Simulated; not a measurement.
Isolated molecules relaxed with PBE0-D4/def2-TZVP; ΔE leaves out vibrations. CCSD(T)/CBS adds triple-zeta CCSD(T) − MP2 to the extrapolated MP2 energy (def2 sets, frozen cores). DFT in def2-TZVPP. HSE06 is defined as in plane-wave codes. One conformer a species, not always the lowest. Close contacts that the SMILES don't draw, and that count in the energies: Al···Cl 2.46 Å in `Cl[CH2][AlH][Cl]`.

`CC(C)(C)[SiH3]` + `Cl[CH2][AlH][Cl]` → `[SiH3][CH2][AlH][Cl]` + `CC(C)(C)Cl`  (formal exchange of groups at the Si–C bond)

| level | ΔE (kcal/mol) | difference from CCSD(T)/CBS |
| --- | --- | --- |
| r2SCAN-D4 | -12.2 | 0.6 |
| B97M-V | -13.2 | -0.4 |
| HSE06-D4 | -12.0 | 0.8 |
| ωB97X-V | -12.4 | 0.4 |
| PBE | -11.8 | 1.0 |
| HF/def2-SVP | -15.0 | -2.2 |
| HF/def2-TZVPP | -15.1 | -2.3 |
| CCSD(T)/def2-TZVPP | -12.5 | 0.3 |
| HF/def2-QZVPP | -15.1 | -2.3 |
| CCSD/CBS(def2) | -13.2 | -0.4 |
| CCSD(T)/CBS | -12.8 | 0 |

Largest T1 diagnostic among the species: 0.010.

In def2-TZVPP, CCSD(T) changes the Hartree–Fock value by +2.6 kcal/mol (the triples alone add +0.4 kcal/mol) and MP2 changes it by +2.0 kcal/mol. The D4 term adds +1.0 kcal/mol with B3LYP and +0.5 kcal/mol with PBE0; it sums over pairs of atoms, weighted by their polarisabilities, and B3LYP, whose exchange is more repulsive, gets the larger term. Leaving LDA and LC-ωPBE aside and taking each functional with its dispersion term where it has one, the values, not all of them listed here, spread over 2.7 kcal/mol, from B97M-V to revPBE-D4.

B3LYP here is the variant with VWN-RPA as its local correlation; programs differ in this.

CCSD(T)/CBS has its own doubt, a few kJ/mol and more with outer-core shells, so smaller differences from it don't rank the levels.

Wall times of runs on species here (7 to 17 atoms): revPBE-D4/def2-TZVPP single point (4 runs), 1.7 to 5.5 s each; LC-wPBE/def2-TZVPP single point (4 runs), 2.3 to 7 s each; CCSD(T)/def2-SVP single point (4 runs), 2.1 to 6 s each; B97M-V/def2-TZVPP single point (4 runs), 6 to 16 s each; MP2/def2-QZVPP single point (4 runs), 20 to 47 s each; CCSD(T)/def2-TZVPP single point (4 runs), 65 s to 6.2 min each. They ran on 2 to 4 threads of various Arm Neoverse and Intel Xeon processors. The hosts were shared with other jobs. The program was a development build.
